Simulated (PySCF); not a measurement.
[Cu(NCO)4]2- holds Cu(II), d9, at total charge -2. The structure is a PBE0-D3(BJ)/def2-SVP, IEF-PCM water geometry optimised for multiplicity 2; coordination tetrahedral, point group D2d, metal–donor distances 1.96 Å.

```
13

Cu    0.000    0.000    0.000
N     0.755    1.278    1.278
C     1.025    2.096    2.096
O     1.326    2.916    2.916
N     0.755   -1.278   -1.278
C     1.025   -2.096   -2.096
O     1.326   -2.916   -2.916
N    -0.755   -1.278    1.278
C    -1.025   -2.096    2.096
O    -1.326   -2.916    2.916
N    -0.755    1.278   -1.278
C    -1.025    2.096   -2.096
O    -1.326    2.916   -2.916
```

Method (PySCF 2.14, density fitting): CASSCF(9,5) with orbitals averaged over all microstates of the shell, strongly contracted NEVPT2 on the averaged canonical orbitals; basis x2c-TZVPall on the metal, x2c-SVPall elsewhere; spin-free X2C; IEF-PCM water; spin-orbit coupling by state interaction with the mean-field operator over all roots.

**Question.** Which term lies lowest, and with what spin?

**Answer.** 2B2 (from 2T2) (S = 1/2, orbital degeneracy 1), orbital occupations from the lowest 2.0 2.0 2.0 2.0 1.0, by NEVPT2.

**Question.** Where do the spin-allowed transitions within the shell lie?

**Answer.** By NEVPT2: 2E (from 2T2) at 7599 cm⁻¹ (1316 nm); 2B1 (from 2E) at 8530 cm⁻¹ (1172 nm); 2A1 (from 2E) at 10318 cm⁻¹ (969 nm). The strongest, at 10318 cm⁻¹, has f = 1.3e-04.

**Question.** Give the fitted ligand-field and repulsion parameters.

**Answer.** At NEVPT2 level: orbital energies 0, 1788, 2719, 2719, 10318 cm⁻¹; 10Dq = 4358 cm⁻¹ (difference of the means of the two sets); ζ = 800 cm⁻¹ (free ion 818).

**Question.** What are the magnetic parameters?

**Answer.** The ground doublet has g = 2.154, 2.154, 2.627. μeff is 2.08 μB at 300 K and 2.01 μB at 10 K; the spin-only value is 1.73 μB.

NEVPT2 lifts 2B1 (from 2E) from 6174 to 8530 cm⁻¹; on the d shell alone such lifts tend to overshoot.

The job took 55 s on one thread of Arm Neoverse V1 (shared host), with 216 basis functions and a peak of 1 GiB, launched as `OMP_NUM_THREADS=1 python lf_run.py task.json out`.
